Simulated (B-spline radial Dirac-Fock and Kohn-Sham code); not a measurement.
Elastic scattering of 36.4 keV positrons by neutral americium

Model: relativistic (Dirac) partial waves in the static field of the Dirac-Fock atom, without polarisation or absorption potentials. Program: a radial B-spline solver.

| θ (°) | dσ/dΩ (Å²/sr) | Sherman function |
| --- | --- | --- |
| 0 | 266 | 0.000 |
| 10 | 0.293 | 0.000 |
| 20 | 0.0316 | 0.001 |
| 30 | 0.00830 | 0.002 |
| 40 | 0.00308 | 0.003 |
| 50 | 0.00143 | 0.004 |
| 60 | 0.000773 | 0.005 |
| 70 | 0.000465 | 0.005 |
| 80 | 0.000304 | 0.006 |
| 90 | 0.000212 | 0.006 |
| 100 | 0.000156 | 0.006 |
| 110 | 0.000121 | 0.005 |
| 120 | 9.74e-05 | 0.005 |
| 130 | 8.16e-05 | 0.004 |
| 140 | 7.09e-05 | 0.004 |
| 150 | 6.37e-05 | 0.003 |
| 160 | 5.91e-05 | 0.002 |
| 170 | 5.65e-05 | 0.001 |
| 180 | 5.56e-05 | 0.000 |

The total elastic cross section is 0.544 Å², the first transport cross section 0.00544 Å² and the second, weighted with (3/2) sin²θ, 0.0126 Å². The mean deflection is ⟨1 − cos θ⟩ = 0.0100, and 0.13 % of the collisions scatter beyond 90°.

Values without a named source are computed, but for edge energies of neutral atoms, which are taken from tables.
